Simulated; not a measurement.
C₃H₉BO (`CBCCO`). Charge 0, multiplicity 1.

Z-matrix (Å, degrees):
```
C
B 1 1.558
H 1 1.102 2 105.9
H 1 1.091 2 116.3 3 -118.9
H 1 1.094 2 112.5 3 113.7
C 2 1.563 1 125.4 3 103.4
H 2 1.204 1 117.9 3 -73.7
C 6 1.514 2 118.4 1 4.6
H 6 1.102 2 107.2 1 130.3
H 6 1.101 2 106.7 1 -119.4
O 8 1.414 6 113.6 2 -174.1
H 8 1.093 6 110.3 2 -56.1
H 8 1.100 6 110.0 2 61.4
H 11 0.961 8 108.1 6 -55.0
```

Q: List the harmonic frequencies (cm⁻¹, unscaled) at PBE0-D4/def2-TZVP. (An estimate is asked.)

A: the program gave: 61, 77, 158, 159, 272, 367, 512, 546, 605, 778, 854, 856, 1014, 1043, 1061, 1096, 1155, 1221, 1263, 1306, 1320, 1369, 1405, 1430, 1436, 1465, 1505, 2566, 2994, 2996, 3011, 3025, 3087, 3092, 3136, 3858.

Q: Is this a minimum?

A: Yes, all 36 modes are real.

Q: Give the ideal-gas thermochemistry at 298.15 K and 1 bar (rigid rotor, harmonic oscillator; point group C1, symmetry number 1).

A: Zero-point energy 311.6 kJ/mol; H(298) − E = 333.8 kJ/mol; entropy 350.6 J/(mol·K), of which translation 162.2, rotation 109.1, vibration 79.3; G(298) − E = 229.2 kJ/mol. Modes under 100 cm⁻¹ are hindered rotations or soft bends, so the harmonic entropy is rough.

Wall times of runs on this molecule (14 atoms): PBE0-D4/def2-TZVP relaxation, 70 s; PBE0-D4/def2-TZVP vibrational analysis, 3.1 min. They ran on 4 threads of virtual AMD Turin. The hosts were shared, so the times are rough. The program was a development build.
